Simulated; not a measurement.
The nuclear charge of the protactinium ion Pa2+ is varied continuously with 89 electrons held in [Rn] 5f2 6d1. Method: Dirac Kohn-Sham, PBE, spin-unpolarised, spherical densities, point nucleus; open shells fill j = l - 1/2 first; computed with a radial shooting solver on a logarithmic mesh with Libxc functionals. By the Hellmann-Feynman theorem dE/dZ = E(electron-nucleus)/Z, the electronic potential at the nucleus.

| Z | E (hartree) | E(electron-nucleus)/Z (hartree) | HOMO | e(HOMO) (eV) | <r> HOMO (bohr) |
|---|---|---|---|---|---|
| 90.5 | -26916.9344 | -765.180 | 5f5/2 | -9.009 | 1.690 |
| 90.6 | -26993.5263 | -766.658 | 5f5/2 | -10.158 | 1.651 |
| 90.7 | -27070.2660 | -768.137 | 5f5/2 | -11.342 | 1.617 |
| 90.8 | -27147.1537 | -769.617 | 6d3/2 | -12.488 | 2.843 |
| 90.9 | -27224.1895 | -771.100 | 6d3/2 | -13.357 | 2.800 |
| 91 | -27301.3737 | -772.584 | 6d3/2 | -14.246 | 2.759 |
| 91.1 | -27378.7064 | -774.070 | 6d3/2 | -15.152 | 2.720 |
| 91.2 | -27456.1878 | -775.558 | 6d3/2 | -16.077 | 2.683 |
| 91.3 | -27533.8181 | -777.048 | 6d3/2 | -17.018 | 2.647 |
| 91.4 | -27611.5975 | -778.540 | 6d3/2 | -17.976 | 2.613 |
| 91.5 | -27689.5263 | -780.035 | 6d3/2 | -18.950 | 2.581 |
| 91.6 | -27767.6046 | -781.531 | 6d3/2 | -19.939 | 2.549 |
| 91.7 | -27845.8326 | -783.030 | 6d3/2 | -20.944 | 2.520 |
| 91.8 | -27924.2106 | -784.530 | 6d3/2 | -21.964 | 2.491 |
| 91.9 | -28002.7388 | -786.034 | 6d3/2 | -22.999 | 2.463 |
| 92 | -28081.4174 | -787.539 | 6d3/2 | -24.048 | 2.436 |

The central difference of E at Z = 91 is -772.584 hartree, to compare with the third column; the second derivative is -14.9 hartree.

Timing: 16 timed runs behind this took 0.22 to 0.23 s of wall time each (median 0.22 s), on one thread (processor not recorded).
